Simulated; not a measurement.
Frontier orbitals of C₂H₅NSe (`CC(N)=[Se]`).

The species carries charge 0 and has multiplicity 1. Correlated methods include outer-core shells of Se, which these sets cover unevenly. Scalar relativity is left out up to krypton. The structure was optimised at the PBE0-D4/def2-TZVP level. It is one conformer, not always the lowest. Basis def2-TZVPP.

Orbital energies of one run (eV). Highest occupied ones, from the top: -5.72, -6.35, -9.72, -10.19, -11.56, -12.67, -13.03, -15.58, -16.74, -19.23, -21.61, -26.98, -56.66, -56.68. Empty: -1.09, 0.58, 1.58, 2.00, 2.57, 3.21.

**Question.** Which functional gave them?
A. PBE0
B. BLYP
C. ωB97M-V
D. LDA (SPW92)

**Answer.** A. HOMO energies: PBE0 -5.72, ωB97M-V -7.86, BLYP -4.44, LDA (SPW92) -4.77 eV.

Wall-clock time of a run on this molecule: PBE0-D4/def2-TZVP vibrational analysis, 1.8 min. It ran on 4 threads of Arm Neoverse V1. Shared host; development build.
